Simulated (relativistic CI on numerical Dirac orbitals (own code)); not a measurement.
**Sensitivity of the levels of Np²⁰⁺ to α**

Computed by Dirac-Coulomb-Breit CI, separate exchange-only KLI orbitals for each configuration, derivatives by finite differences, unscaled Slater integrals, QED left out (own radial code, finite nucleus).

CI space (outside the closed core [Kr] 4d10 4f14): 5s2.5p6.5d5, 5s2.5p6.5d4.5f, 5s2.5p6.5d4.6s, 5s2.5p4.5d7, 5s.5p6.5d6, 5s2.5p6.5d3.6s2, 5p6.5d7, 5p6.5d5.6s2. Levels of other configurations are missing.

With x = (α/α₀)² − 1 an excitation energy changes as ω = ω₀ + qx; K = 2q/ω₀ is the relative enhancement. Terms are leading LS components, so labels can repeat.

Lowest level 5s2.5p6.5d5 4P_5/2.

| Level | ω₀ (cm⁻¹) | q (cm⁻¹) | K |
| --- | --- | --- | --- |
| 5s2.5p6.5d5 6S_5/2 | 63130.1 | 79540 | 2.52 |
| 5s2.5p6.5d5 4G_7/2 | 87444.3 | 78320 | 1.79 |
| 5s2.5p6.5d5 4D_3/2 | 87903.7 | 79470 | 1.81 |
| 5s2.5p6.5d5 2H_11/2 | 93951.1 | 78530 | 1.67 |
| 5s2.5p6.5d5 4G_9/2 | 100681.9 | 81240 | 1.61 |
| 5s2.5p6.5d5 4D_5/2 | 104072.6 | 85080 | 1.64 |
| 5s2.5p6.5d5 4P_1/2 | 106851.8 | 89440 | 1.67 |
| 5s2.5p6.5d5 2F_7/2 | 114407.8 | 80670 | 1.41 |
| 5s2.5p6.5d5 2D_3/2 | 137849.5 | 93320 | 1.35 |
| 5s2.5p6.5d5 2D_5/2 | 148194.0 | 156100 | 2.11 |
| 5s2.5p6.5d5 4D_7/2 | 163979.5 | 162600 | 1.98 |
| 5s2.5p6.5d5 2I_11/2 | 169346.7 | 161400 | 1.91 |
| 5s2.5p6.5d5 4G_9/2 | 171270.1 | 160900 | 1.88 |

At this charge energies of transitions that change n are usually good to better than 1 %, and those within a shell (Δn = 0) to a few per cent. Terms inside the open d or f shell come out too wide with unscaled integrals, by 10 to 20 % near the neutral atom and by less at high charge.
